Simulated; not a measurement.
Task: Charge is removed step by step from the 6d5/2 level of neutral copernicium, starting from [Rn] 5f14 6d(3/2: 4, 5/2: 6) 7s2. Level of theory: Dirac Kohn-Sham, PBE, spin-unpolarised, spherical densities, finite nucleus; Fermi nuclear charge, rms radius 6.07 fm (estimated from 0.836 A^(1/3) + 0.57 fm) (a radial shooting solver on a logarithmic mesh with Libxc functionals). At the starting occupation the eigenvalue is -6.981 eV. Estimate the energy to remove one whole electron from this level, the eigenvalue at the end, and how far E(n) bends from a straight line.

Result: Delta-SCF 11.951 eV; final eigenvalue -17.134 eV; the deviation from the straight line is -1.270 eV at 0.5 electron removed, the largest on the grid computed. Slater's transition state (half an electron removed) gives 11.897 eV. Integrating minus the eigenvalue over the occupation (Janak's theorem) gives 11.951 eV. The mean slope of the eigenvalue, de/dn, is 10.2 eV per electron.

Run times: 5 timed runs behind this needed 0.21 to 0.23 s of wall time each (median 0.21 s), on one thread (processor not recorded).
